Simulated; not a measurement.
The numbers below are computed, except where a source is named.
The francium ion Fr+, configuration [Rn].

Code: a radial shooting solver on a logarithmic mesh with Libxc functionals. Model: scalar-relativistic Kohn-Sham, BLYP, spin-polarised, spherical densities, finite nucleus; Fermi nuclear charge, rms radius 5.6951 fm.

Energy parts (eV):
total: -659860.00
kinetic: 759045.88
electron-nucleus: -1656424.02
Hartree: 249185.16
exchange-correlation: -11667.02

Orbitals (lengths in bohr, moments of r in powers of bohr):
orbital  occ.  eigenvalue (eV)      <r^2>       <r^4>
1s          2        -101322.8  0.0003056   2.624e-07
2s          2        -18542.38   0.004600  0.00003690
2p          6        -15683.29   0.004005  0.00003193
3s          2        -4577.722    0.02949    0.001310
3p          6        -3771.520    0.03102    0.001506
3d         10        -3009.357    0.02575    0.001158
4s          2        -1111.040     0.1384     0.02747
4p          6        -847.0385     0.1598     0.03739
4d         10        -560.4138     0.1765     0.04838
4f         14        -249.2534     0.1864     0.06424
5s          2        -226.6524     0.6286      0.5592
5p          6        -148.6124     0.8069      0.9434
5d         10         -62.6901      1.222       2.345
6s          2         -33.5443      3.470       17.74
6p          6         -17.2240      5.705       50.62

The highest occupied level is 6p at -17.224 eV. The electron density at the nucleus is 4.461e+06 e/bohr^3 (large components only). For comparison, the ionisation energy in NIST's Atomic Spectra Database is 22 eV (semi-empirical). In exact Kohn-Sham theory the highest level is minus the ionisation energy, but local and semilocal functionals leave it too shallow, through self-interaction and a potential that decays too fast; potentials with the right tail come closer.

Beside tabulated values, note that scalar-relativistic runs lack spin-orbit coupling.

Run time: the run behind this needed 0.39 s of wall time on one thread (processor not recorded).
